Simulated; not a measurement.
```yaml
crystal:
  periodic: [false, false, false]
  atoms:
    - {symbol: C, position_ang: [-3.505043, 0.149437, -0.749453]}
    - {symbol: B, position_ang: [-0.173232, -0.152235, -1.512442]}
    - {symbol: C, position_ang: [1.670071, -3.008178, -1.043405]}
    - {symbol: Cl, position_ang: [1.481123, 2.750064, -3.563726]}
    - {symbol: Se, position_ang: [1.904710, 2.652854, 4.931237]}
    - {symbol: H, position_ang: [-4.224094, 2.419646, -0.453764]}
    - {symbol: H, position_ang: [-4.750466, -0.724408, -2.629500]}
    - {symbol: H, position_ang: [-4.135767, -1.155174, 1.166142]}
    - {symbol: H, position_ang: [1.304453, -4.419407, -2.973174]}
    - {symbol: H, position_ang: [4.035043, -2.619791, -0.923474]}
    - {symbol: H, position_ang: [0.957572, -4.262422, 0.877157]}
    - {symbol: H, position_ang: [4.699909, 2.944531, 3.346370]}
    - {symbol: H, position_ang: [0.780380, 5.348523, 3.560372]}
basis:
  gaussian: {orbitals: def2-mTZVPP}
hamiltonian: {xc: {name: PBE0-DH}}
output: {forces: true}
```

```sh
$ dft run in.yaml --threads 4 --pin off --events-out ev --progress --plain --max-ram 11315MiB
```

It prints (some lines left out):

```
Functional definition: PBE0-DH
1480 factors; integrals over basis functions are off by at most 4.2e-4 eV
mean field evaluation 1: about -80665.4426 eV, gradient 4.0e1 eV
mean field evaluation 2: about -80665.4583 eV, gradient 4.0e1 eV
mean field evaluation 4: about -80617.7152 eV, gradient 6.5e1 eV
mean field evaluation 8: about -80676.7781 eV, gradient 7.3e0 eV
mean field evaluation 16: about -80677.1905 eV, gradient 2.5e-6 eV
mean field -80677.19053549 eV, -2964.8320672154 hartree, gradient 5.6e-6 eV, S^2 0.000000; 6 other end points of the search recorded, 0 dependent functions left out; unrestricted orbitals would lower it
17 core orbitals not correlated: weight in the atoms' cores, before any rotation towards them, 1.000 or more for the frozen orbitals, at most 0.000 for the correlated occupied ones
reference -80677.19057060 eV, -2964.8320685057 hartree; 21, 21 occupied and 122, 122 virtual orbitals, 1480 factors
second order -46.68083725 eV of doubles, -0.00000000 eV of singles
Total energy: -80683.02567526 eV, -2965.0465046467 hartree
Atom 0 at    -3.505043     0.149437    -0.749453 Å, force    -1.799192     0.055168     0.193078 eV/Å
Atom 1 at    -0.173232    -0.152235    -1.512442 Å, force    -0.014156    -0.014943    -0.088616 eV/Å
Atom 2 at     1.670071    -3.008178    -1.043405 Å, force     0.881592    -1.580726     0.040778 eV/Å
Atom 3 at     1.481123     2.750064    -3.563726 Å, force    -0.243985    -0.428669     0.309412 eV/Å
Atom 4 at     1.904710     2.652854     4.931237 Å, force     0.708200     1.267141    -1.263567 eV/Å
Atom 5 at    -4.224094     2.419646    -0.453764 Å, force     0.658552    -2.110703    -0.255954 eV/Å
Atom 6 at    -4.750466    -0.724408    -2.629500 Å, force     1.125695     0.789088     1.708885 eV/Å
Atom 7 at    -4.135767    -1.155174     1.166142 Å, force     0.574626     1.228418    -1.776062 eV/Å
Atom 8 at     1.304453    -4.419407    -2.973174 Å, force     0.330605     1.274749     1.753827 eV/Å
Atom 9 at     4.035043    -2.619791    -0.923474 Å, force    -2.192690    -0.370903    -0.093460 eV/Å
Atom 10 at     0.957572    -4.262422     0.877157 Å, force     0.681922     1.162512    -1.782446 eV/Å
Atom 11 at     4.699909     2.944531     3.346370 Å, force    -1.214307    -0.108880     0.673960 eV/Å
Atom 12 at     0.780380     5.348523     3.560372 Å, force     0.503139    -1.162253     0.580164 eV/Å
Dipole moment:    -0.480684    -0.844234     0.594574 e Å
```

Something in this input is off. What?

The geometry is stretched to more than twice its size. The run converged. The result belongs to that input, not to the molecule as meant.
